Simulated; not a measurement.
Ds77+, configuration [Ar] 3d10 4s2 4p3. All-electron calculation, scalar-relativistic Kohn-Sham, PBE, spin-polarised, spherical densities, finite nucleus; open shells are filled with parallel spins first (spin-orbit coupling, left out, can overturn this in heavy ions); Fermi nuclear charge, rms radius 6.05 fm (estimated from 0.836 A^(1/3) + 0.57 fm). Program: a radial shooting solver on a logarithmic mesh with Libxc functionals.

Radial electron density D(r) = 4 pi r^2 rho(r):

r (bohr),D(r) (e/bohr),spin D(r)
0.001475,87.68,0.00508
0.001663,97.11,0.00808
0.00186,106.3,0.0121
0.002097,116.3,0.0183
0.002365,126.4,0.0272
0.002645,135.6,0.0388
0.002982,145.0,0.0563
0.003362,153.6,0.0809
0.003761,160.5,0.113
0.00424,166.3,0.159
0.004781,170.2,0.223
0.005348,171.8,0.303
0.006029,171.3,0.417
0.006798,168.4,0.567
0.007604,164.0,0.748
0.008573,158.0,0.994
0.009666,151.6,1.30
0.01081,146.5,1.64
0.01219,143.3,2.07
0.01374,143.8,2.54
0.01537,148.6,2.99
0.01733,158.7,3.44
0.01954,173.2,3.79
0.02204,190.3,3.95
0.02465,205.8,3.85
0.02779,218.5,3.42
0.03133,223.8,2.65
0.03505,220.2,1.73
0.03951,207.8,0.728
0.04455,190.1,0.0623
0.04983,174.1,0.0840
0.05618,163.4,1.05
0.06335,163.8,2.95
0.07085,173.6,5.11
0.07989,188.5,6.95
0.09007,198.4,7.31
0.1007,195.4,5.87
0.1136,175.5,2.98
0.1281,142.6,0.416
0.1433,108.8,0.244
0.1615,78.60,3.56
0.1821,58.82,9.61
0.2037,47.92,15.2
0.2297,39.14,18.2
0.259,29.57,16.8
0.292,19.15,12.2
0.3266,10.67,7.33
0.3682,4.584,3.34
0.4151,1.531,1.17
0.4643,0.4278,0.343
0.5236,0.08109,0.0676
0.5903,0.01093,0.00945
0.6603,0.001198,0.00107

D(r) has 3 maxima, at r = 0.00552, 0.0316, 0.0930 bohr, and minima at 0.0128, 0.0594 bohr, inside which lie 1.79, 10.60 electrons.

Timing: the run behind this needed 0.18 s on one thread (processor not recorded).
